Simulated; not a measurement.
`C#CSB[SiH2]C` + `C[SiH2]F` → `C[SiH2][SiH](C)F` + `BSC#C` at 600 K and 1 bar (formal exchange of groups at the Si–B bond).

Calculated with an electronic-structure code (gas phase, PBE0-D4/def2-TZVP geometries, no zero-point term in ΔE). CCSD(T)/CBS adds triple-zeta CCSD(T) − MP2 to the extrapolated MP2 energy (def2 sets, frozen cores). One conformer a species, not always the lowest.

```tsv
species	CCSD(T)/CBS energy (Eh)	H − E (kJ/mol)	S (J/(mol·K))
`C#CSB[SiH2]C`	-829.94952	307.3	497.8
`C[SiH2]F`	-430.00374	191.3	351.0
`C[SiH2][SiH](C)F`	-759.55623	348.1	509.7
`BSC#C`	-500.39539	152.9	347.7
```

H − E and S are ideal-gas, rigid-rotor, harmonic terms from PBE0-D4/def2-TZVP, for one conformer and one mirror image of each species. 1 Eh = 2625.50 kJ/mol, R = 8.31446 J/(mol·K).

Task: By hand: ΔE, ΔH, ΔS and ΔG.

Result: ΔE = (-759.55623) + (-500.39539) − (-829.94952) − (-430.00374) = 0.00164 Eh = 4.3 kJ/mol. Δ(H − E) = 348.1 + 152.9 − 307.3 − 191.3 = 2.4, so ΔH = 6.7 kJ/mol. ΔS = 509.7 + 347.7 − 497.8 − 351.0 = 8.6 J/(mol·K). ΔG = 6.7 − 600 × (8.6)/1000 = 1.5 kJ/mol.

Task: By hand: the equilibrium constant, and the temperature at which ΔG would vanish if ΔH and ΔS stayed fixed.

Result: log₁₀ K = −ΔG/(RT ln 10) = -0.1. ΔG = 0 at ΔH/ΔS = 779 K, though so small a ΔH makes that figure unsure.

TΔS isn't small against ΔH here. The sign of ΔG lies within the doubt. A doubt of 5 kJ/mol in ΔE shifts log₁₀ K by 0.4 here. Other conformers and mirror images would add mixing entropy, several J/(mol·K) or more a flexible species. Modes under 60 cm⁻¹, often nearly free rotors, make the harmonic entropy too high. These are equilibria of isolated gas molecules and say nothing of rates. Largest T1 diagnostic: 0.014 (customary marks: 0.02 for closed shells, 0.045 for open ones).

Wall times of runs on species here (7 to 14 atoms): PBE0-D4/def2-TZVP relaxation (4 runs), 10 to 74 s each; PBE0-D4/def2-TZVP vibrational analysis (4 runs), 59 s to 4.9 min each. They ran on 2 to 4 threads of various AMD EPYC and Intel Xeon processors (where recorded). Some hosts were shared, and the program was a development build.
